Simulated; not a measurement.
The antimony ion Sb2+, configuration [Kr] 4d10 5s2 4f1 (not the ground configuration). All-electron calculation, scalar-relativistic Kohn-Sham, r2SCAN, spin-unpolarised, spherical densities, finite nucleus; meta-GGA in the generalised Kohn-Sham scheme; Fermi nuclear charge, rms radius 4.6802 fm. Program: a radial shooting solver on a logarithmic mesh with Libxc functionals.

Unscreened Slater integrals over Kohn-Sham orbitals (cm^-1).

| integral | value |
|---|---|
| F0(4f,4f) | 37916 |
| F2(4f,4f) | 18953 |
| F4(4f,4f) | 12204 |
| F6(4f,4f) | 8890.7 |
| F0(4f,5s) | 49158 |
| G3(4f,5s) | 7095.0 |
| F0(4f,4d) | 51251 |
| F2(4f,4d) | 6660.0 |
| F4(4f,4d) | 2593.6 |
| G1(4f,4d) | 4014.3 |
| G3(4f,4d) | 2285.2 |
| G5(4f,4d) | 1556.6 |
| F0(4f,4p) | 51502 |
| F2(4f,4p) | 5244.4 |
| G2(4f,4p) | 1968.5 |
| G4(4f,4p) | 1287.1 |
| F0(5s,5s) | 96756 |
| F0(5s,4d) | 117700 |
| G2(5s,4d) | 15942 |
| F0(5s,4p) | 120560 |
| G1(5s,4p) | 8497.2 |
| F0(4d,4d) | 194600 |
| F2(4d,4d) | 98233 |
| F4(4d,4d) | 64910 |
| F0(4d,4p) | 210700 |
| F2(4d,4p) | 106540 |
| G1(4d,4p) | 135350 |
| G3(4d,4p) | 83554 |
| F0(4p,4p) | 231440 |
| F2(4p,4p) | 121710 |

Derived for the open shells (J is the average intra-shell exchange parameter used in DFT+U). 4f: F4/F2 = 0.644, F6/F2 = 0.469, J = (286 F2 + 195 F4 + 250 F6)/6435 = 1558 cm^-1.

Timing: the run behind this took 0.1 s on one thread of Arm Neoverse V2. The host was shared with other jobs, which can slow a run.
